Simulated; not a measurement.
Starting geometry of a relaxation: C5H10Si, drawn as CC[SiH2][C@H]1[C]C1.

```xyz
16

C      1.4296    -0.3670     0.9457
C     -1.3221     1.0666    -1.3498
C     -2.5133     0.2200    -0.9399
C     -1.3821     0.4640     0.0392
Si    -0.2052    -0.9767     0.2611
C      2.1174     0.5780    -0.0309
H      2.0844    -1.2431     1.1367
H      1.2446     0.1582     1.9063
H     -2.5363    -0.7718    -1.4391
H     -3.4283     0.8182    -0.7486
H     -1.6028     1.1903     0.8487
H      0.0221    -1.6501    -1.0268
H     -0.7950    -1.9335     1.2084
H      1.4925     1.4800    -0.2025
H      2.3022     0.0667    -0.9997
H      3.0925     0.9002     0.3910
```
Charge 0, spin multiplicity 1.

Level of theory: PBE/def2-TZVP, restricted as run.

After 15 energy evaluations the energy has fallen by 6.11 kcal/mol and the intended bonds are there. The end point (C1): minimum.

Final geometry:
```xyz
16

C      1.4445    -0.3286     0.9291
C     -1.3795     1.3676    -0.9555
C     -2.4251     0.3034    -1.0472
C     -1.4840     0.4003     0.1350
Si    -0.2306    -0.9940     0.3852
C      2.1340     0.5495    -0.1255
H      2.0748    -1.1968     1.1898
H      1.3031     0.2306     1.8695
H     -2.2729    -0.5560    -1.7067
H     -3.4551     0.6767    -1.0546
H     -1.7269     0.8608     1.1041
H     -0.1260    -1.7138    -0.9253
H     -0.7975    -1.9294     1.4090
H      1.5085     1.4111    -0.4017
H      2.3362    -0.0173    -1.0466
H      3.0966     0.9362     0.2413
```

Another start of this set ends 99.7 kcal/mol lower at this level (C[SiH]1CC=CC1; Cs). The multiplicity was held at 1; other spin states were not compared, and one may lie lower. Bonds are judged by distance (1.2 times the sum of covalent radii, 1.32 for bridging hydrogen, 1.5 where pieces are held stiffly; atoms across a flat four-ring of two O, N, S or halogen bridges, and doubly bridged s-block atoms, are not joined).
